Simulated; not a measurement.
Compound nanocrystal family: binding per atom (eV) at several levels, gas phase, relaxed structures. Core potentials for In in the def2 sets, no spin–orbit coupling. Binding counts from free atoms in the multiplicity of their measured ground term, without zero-point energy. The structures are stationary points that may keep the symmetry of their start.

| species | state | geometry | PBE-D4/def2-SVP | PBE-D4/def2-TZVP | PBE0-D4/def2-SVP | PBE0-D4/def2-TZVP |
| --- | --- | --- | --- | --- | --- | --- |
| Ga9As9H24, cut from wurtzite | singlet | PBE-D4/def2-SVP | 2.62 | 2.61 | 2.61 | 2.61 |
| C10H28Si11, cut from wurtzite | singlet | PBE-D4/def2-SVP | 4.11 | 4.10 | 4.09 | 4.08 |
| B3P3H12, cut from wurtzite | singlet | r2SCAN-D4/def2-SVP | 3.32 | 3.32 | 3.30 | 3.30 |
| Al9N9, cut from zinc blende, rearranged, disc, bare | singlet | PBE-D4/def2-SVP | 4.45 | 4.45 | 4.23 | 4.24 |
| In4N4H16, cut from zinc blende, disc | singlet | r2SCAN-D4/def2-SVP | 2.81 | 2.81 | 2.77 | 2.77 |
| In3As3H12, cut from wurtzite | singlet | r2SCAN-D4/def2-SVP | 2.26 | 2.27 | 2.26 | 2.27 |

(1) Estimate the column for r2SCAN-D4/def2-TZVP.

(1) Ga9As9H24, cut from wurtzite 2.63; C10H28Si11, cut from wurtzite 4.07; B3P3H12, cut from wurtzite 3.30; Al9N9, cut from zinc blende, rearranged, disc, bare 4.30; In4N4H16, cut from zinc blende, disc 2.79; In3As3H12, cut from wurtzite 2.31.

Time and hardware: 60 timed runs behind this (inputs of 18 to 49 atoms) needed 2 to 58 s of wall time each (median 9.8 s), on 2 to 11 threads of AMD EPYC 7R13 or Arm Neoverse V1, plus one NVIDIA H100 GPU for 52 of the runs. The hosts and some GPUs were shared, and the program was a development build.
